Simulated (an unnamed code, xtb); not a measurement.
One start relaxed at several levels (xtb for GFN2-xTB, else the unnamed code in def2-TZVP; the unnamed code runs restricted): hexafluorodisilane (intended: SMILES F[Si](F)(F)[Si](F)(F)F), torsions set: F1-Si2-Si5-F6 = -60 deg.

```xyz
8

F     -0.1975     0.5480    -2.2128
Si     0.0381     0.8882    -0.6866
F     -1.0367     2.0029    -0.3589
F      1.4195     1.6593    -0.6828
Si    -0.0371    -0.8890     0.6840
F     -1.4131    -1.6698     0.6741
F      1.0492    -1.9960     0.3695
F      0.1774    -0.5435     2.2133
```
Charge 0, spin multiplicity 1.

Bonds are judged by distance (1.2 times the sum of covalent radii, 1.32 for bridging hydrogen, 1.5 where pieces are held stiffly; atoms across a flat four-ring of two O, N, S or halogen bridges, and doubly bridged s-block atoms, are not joined).

```tsv
level	first stationary point	lowering from it (kcal/mol)	final structure	point group	F–Si bonds (Å)	Si–Si bonds (Å)	lowest mode (cm⁻¹)	rough cost (core-s, shared machine)
GFN2-xTB	very flat minimum (lowest mode 13 cm⁻¹; its symmetry is not resolved)	0.0	same bonds	D3d	1.583	2.247	13	-
PBE	minimum	0.0	same bonds	D3d	1.594	2.342	23	200
PBE0	minimum	0.0	same bonds	D3d	1.574	2.332	23	400
```
